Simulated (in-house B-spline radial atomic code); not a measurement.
The outermost shell (largest non-relativistic mean radius) with and without relativity; Dirac values are averaged over j. Computed with a radial B-spline atomic code at the basis-set limit: non-relativistic Hartree-Fock and Dirac-Hartree-Fock, averages of the configuration (point nuclei without relativity, finite nuclei with it).

For ions that NIST doesn't list, the configuration is carried over from the isoelectronic series.

```
 ion           configuration  outermost shell  radius non-relativistic (bohr)  radius Dirac (bohr)  radius change (%)  level non-relativistic (eV)  level Dirac (eV)  spin-orbit splitting (eV)
Ti5+            [Ne] 3s2 3p5               3p                          1.0015              0.99962           -0.18443                     -120.457           -120.57                     0.8081
Mo5+                [Kr] 4d1               4d                          1.4418                1.452            0.70595                      -68.665           -67.965                    0.31858
 I5+           [Kr] 4d10 5s2               5s                          1.8362               1.7746            -3.3536                      -69.993           -72.515                          -
Hf5+               [Xe] 4f13               5p                           1.311               1.2679            -3.2883                      -98.980           -102.21                     9.2957
Pb5+           [Xe] 4f14 5d9               5d                          1.2094               1.2197            0.85753                      -88.409           -86.417                     2.9744
Th5+  [Xe] 4f14 5d10 6s2 6p5               6p                          1.8349               1.7662            -3.7445                      -70.978            -73.31                     9.4377
Pa5+  [Xe] 4f14 5d10 6s2 6p6               6p                          1.7791               1.7119            -3.7821                      -74.054           -76.552                     10.594
Cn5+       [Rn] 5f14 6d5 7s2               7s                          2.4167               1.9974            -17.353                      -53.482           -66.077                          -
Mc5+       [Rn] 5f14 6d9 7s1               7s                          2.3436               1.8667            -20.348                      -54.996           -71.531                          -
```

Timing: 18 timed runs behind this took 0.03 to 2.1 s of wall time each (median 0.41 s), on one thread (processor not recorded).
